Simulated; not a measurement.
Born–Oppenheimer molecular dynamics of ClF$_{2}$HSi (5 atoms, charge 0, multiplicity 1). It starts from a relaxed structure.

Theory: RKS CAM-B3LYP-D4/6-31G* in the program.

```
ensemble                      : NVE (Milne-controlled integrator)
time step                     : 1 fs
steps asked                   : 150
starting velocities drawn for : 1500 K
seed                          : 689615
```

Frames 1 fs apart, positions in Å.

Velocities at 130 fs (Å/ps):

```
Si 6.70 4.60 -2.27
Cl 0.61 -1.92 2.33
F -7.75 -1.01 3.59
F -1.44 0.31 -4.65
H -34.81 -47.79 1.43
```

```xyz
5
Properties=species:S:1:pos:R:3 time_fs=130 energy_less_start_eV=0.184 T=1032
Si 0.016 -0.023 0.036
Cl -0.026 0.026 2.032
F 1.482 0.041 -0.561
F -0.697 1.270 -0.443
H -0.672 -1.379 -0.367
5
Properties=species:S:1:pos:R:3 time_fs=131 energy_less_start_eV=0.293 T=736
Si 0.023 -0.019 0.034
Cl -0.026 0.025 2.035
F 1.475 0.040 -0.557
F -0.699 1.271 -0.448
H -0.703 -1.418 -0.364
5
Properties=species:S:1:pos:R:3 time_fs=132 energy_less_start_eV=0.377 T=529
Si 0.029 -0.016 0.031
Cl -0.025 0.023 2.037
F 1.467 0.039 -0.554
F -0.701 1.272 -0.453
H -0.724 -1.437 -0.360
5
Properties=species:S:1:pos:R:3 time_fs=133 energy_less_start_eV=0.404 T=461
Si 0.035 -0.014 0.029
Cl -0.024 0.021 2.040
F 1.461 0.037 -0.550
F -0.703 1.273 -0.458
H -0.734 -1.433 -0.352
5
Properties=species:S:1:pos:R:3 time_fs=134 energy_less_start_eV=0.365 T=562
Si 0.039 -0.013 0.027
Cl -0.023 0.019 2.043
F 1.455 0.036 -0.547
F -0.706 1.275 -0.464
H -0.732 -1.407 -0.342
5
Properties=species:S:1:pos:R:3 time_fs=135 energy_less_start_eV=0.284 T=764
Si 0.043 -0.013 0.025
Cl -0.022 0.017 2.046
F 1.450 0.035 -0.545
F -0.709 1.277 -0.470
H -0.719 -1.361 -0.330
5
Properties=species:S:1:pos:R:3 time_fs=136 energy_less_start_eV=0.200 T=980
Si 0.045 -0.014 0.023
Cl -0.021 0.015 2.050
F 1.447 0.034 -0.543
F -0.712 1.279 -0.476
H -0.697 -1.299 -0.318
5
Properties=species:S:1:pos:R:3 time_fs=137 energy_less_start_eV=0.181 T=1044
Si 0.045 -0.015 0.021
Cl -0.020 0.013 2.053
F 1.446 0.033 -0.541
F -0.715 1.282 -0.482
H -0.669 -1.228 -0.307
5
Properties=species:S:1:pos:R:3 time_fs=138 energy_less_start_eV=0.273 T=789
Si 0.045 -0.016 0.021
Cl -0.019 0.012 2.056
F 1.446 0.032 -0.540
F -0.718 1.284 -0.488
H -0.642 -1.161 -0.301
5
Properties=species:S:1:pos:R:3 time_fs=139 energy_less_start_eV=0.411 T=431
Si 0.044 -0.017 0.021
Cl -0.018 0.010 2.059
F 1.448 0.031 -0.540
F -0.721 1.286 -0.494
H -0.626 -1.112 -0.304
5
Properties=species:S:1:pos:R:3 time_fs=140 energy_less_start_eV=0.439 T=365
Si 0.042 -0.016 0.021
Cl -0.017 0.008 2.063
F 1.451 0.030 -0.540
F -0.724 1.289 -0.501
H -0.626 -1.093 -0.320
5
Properties=species:S:1:pos:R:3 time_fs=141 energy_less_start_eV=0.294 T=742
Si 0.039 -0.014 0.023
Cl -0.015 0.007 2.066
F 1.456 0.029 -0.541
F -0.727 1.291 -0.507
H -0.645 -1.109 -0.348
```

Of the whole run (150 fs, mean temperature of the second half 748 K): The conserved energy stayed within 1.1 meV per atom of its start (net change -0.54 meV per atom), so the integration is sound. Over the second half the temperature averaged 0.50 of the 1500 K drawn at the start: a run that starts near a minimum puts about half its kinetic energy into the potential. A run of 0.15 ps of so small a system gives no equilibrium averages.

The run took 3.6 min on 2 threads of Arm Neoverse V1, with other jobs on the host, peak memory 0.14 GiB.
